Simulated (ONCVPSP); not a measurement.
## Cutoff test, californium, ONCV

| Property | Result |
| --- | --- |
| Element | californium (Cf) |
| Generator | ONCVPSP 4.0.1 |
| Type | optimised norm-conserving Vanderbilt (ONCV) |
| Functional | PBEsol |
| Relativity | scalar-relativistic |
| Frozen core | [Xe] 4f14 5d10 |
| Valence charge | 20 |
| Reference configuration | 5f10 6s2 6p6 7s1 (charge +1) |
| Partial waves | 6s+7s: rc 2.10 bohr, ncon 4, nbas 8, qcut 5.3 1/bohr, 2 projectors; 6p: rc 1.90 bohr, ncon 4, nbas 8, qcut 4.2 1/bohr, 2 projectors, debl 2.9 Ha; d scattering state at 0.03 Ha: rc 1.80 bohr, ncon 4, nbas 7, qcut 4.6 1/bohr, 1 projector; 5f: rc 1.05 bohr, ncon 4, nbas 8, qcut 9.6 1/bohr, 3 projectors, debl 2.4 Ha |
| Local potential | polynomial inside 0.95 bohr (lpopt 1, dvloc0 3 Ha) |
| Core correction | Teter function, fcfact 4.75, rcfact 1.2 |

In the d channel the program set the typed energies aside and used 0.050 Ha.

Q: For each optimised wave give the share of its norm inside rc, the residual kinetic energy above qcut (Ha) and the cutoffs (Ha) for errors of 10, 1, 0.1 and 0.01 mHa per electron.

A:

```json
{"wave": "6s", "norm inside rc": "0.958", "residual KE": "3.0e-05", "10 mHa": "8.0", "1 mHa": "10.7", "0.1 mHa": "13.1", "0.01 mHa": "27.4"}
{"wave": "7s", "norm inside rc": "0.078", "residual KE": "3.6e-05", "10 mHa": "6.4", "1 mHa": "10.4", "0.1 mHa": "13.1", "0.01 mHa": "21.6"}
{"wave": "6p", "norm inside rc": "0.713", "residual KE": "3.4e-03", "10 mHa": "4.5", "1 mHa": "29.3", "0.1 mHa": "55.4", "0.01 mHa": "72.1"}
{"wave": "p projector 2", "norm inside rc": "0.082", "residual KE": "6.8e-03", "10 mHa": "6.6", "1 mHa": "20.1", "0.1 mHa": "58.9", "0.01 mHa": "71.5"}
{"wave": "d projector 1", "norm inside rc": "0.065", "residual KE": "1.0e-04", "10 mHa": "3.6", "1 mHa": "5.4", "0.1 mHa": "10.6", "0.01 mHa": "25.9"}
{"wave": "5f", "norm inside rc": "0.486", "residual KE": "4.5e-02", "10 mHa": "88.8", "1 mHa": "228.0", "0.1 mHa": "260.2", "0.01 mHa": "385.1"}
{"wave": "f projector 2", "norm inside rc": "0.117", "residual KE": "2.6e-02", "10 mHa": "51.5", "1 mHa": "99.8", "0.1 mHa": "292.3", "0.01 mHa": "336.8"}
{"wave": "f projector 3", "norm inside rc": "0.056", "residual KE": "3.2e-02", "10 mHa": "53.1", "1 mHa": "101.0", "0.1 mHa": "234.0", "0.01 mHa": "267.5"}
```

The occupied waves need 228 Ha and 260 Ha for 1 and 0.1 mHa. Note: ghosts flagged at negative energy: s at -174.3 eV, f at -123.0 eV (a further GHOST(-) flag falls on a real empty level of the atom); GHOST(+) flagged for d at 9.4 eV, p at 19.0 eV. A true bound ghost makes a file unfit for plane-wave use. 1 of 4 tests not solved or not reliable.

Timing: the ONCVPSP run behind this took 6.7 s (wall time) on one thread (processor not recorded).
